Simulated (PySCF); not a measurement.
# Magnetisability: `FC([P@@](C)(=O)C[SiH3])(F)F`, C3H8F3OPSi

Cartesian coordinates in Å; atom numbers follow the order of the lines, from 1:
```xyz
17

C     2.082   -1.011    0.099
P     0.556   -0.233    0.738
O     0.456   -0.171    2.194
C    -0.876   -0.895   -0.147
Si   -2.435    0.157    0.225
C     0.743    1.505    0.024
F     1.967    1.982    0.286
F     0.582    1.566   -1.307
F    -0.139    2.351    0.561
H     2.164   -0.928   -0.981
H     2.067   -2.060    0.392
H     2.932   -0.527    0.580
H    -0.663   -0.950   -1.212
H    -1.004   -1.908    0.236
H    -2.462    0.541    1.630
H    -2.419    1.313   -0.670
H    -3.557   -0.722   -0.112
```

Level of theory: PySCF, GIAO HF/pcSseg-1 magnetisability, rotational g tensor and spin-rotation constants, non-relativistic, gas phase. Geometry: GFN2-xTB.

What are the magnetisability and the molar susceptibility?

Isotropic -1552 × 10⁻³⁰ J/T², or -93.5 × 10⁻⁶ cm³/mol; principal values -1592, -1566, -1498 × 10⁻³⁰ J/T², anisotropy 84 × 10⁻³⁰ J/T² (root of half the summed squared differences of the principal values). The susceptibility is in cgs units.

Split it along the inertial axes a, b, c into diamagnetic and paramagnetic parts about the centre of mass, with the quadrupole moment.


```
axis  χ (10⁻⁶ cm³/mol)  diamagnetic (10⁻⁶ cm³/mol)  paramagnetic (10⁻⁶ cm³/mol)  summed x² of all electrons (Å²)  quadrupole Θ (D Å)
   a             -93.4                      -913.5                        820.1                            222.3               +4.78
   b             -91.4                     -1259.0                       1167.5                            140.9               +1.94
   c             -95.6                     -1541.1                       1445.5                             74.4               -6.72
```
Anisotropies 2χaa − χbb − χcc = +0.2 and 2χbb − χaa − χcc = +6.0 × 10⁻⁶ cm³/mol. Θ is traceless in Buckingham's convention.

And the rotational g tensor?


```csv
axis,rotational constant (GHz),g,nuclear part,electronic part
a,1.4571,-0.0222,0.5392,-0.5614
b,1.0259,-0.0158,0.5470,-0.5627
c,0.8136,-0.0090,0.5435,-0.5525
```
Asymmetric top; isotopes 12C, 19F, 1H, 16O, 31P, 28Si; no vibrational averaging.

The PySCF run behind this (17 atoms in its input) took 28 s of wall time on one thread of Intel Xeon 6975P-C, with a peak memory of 1 GiB. The host was shared, so the time is rough.
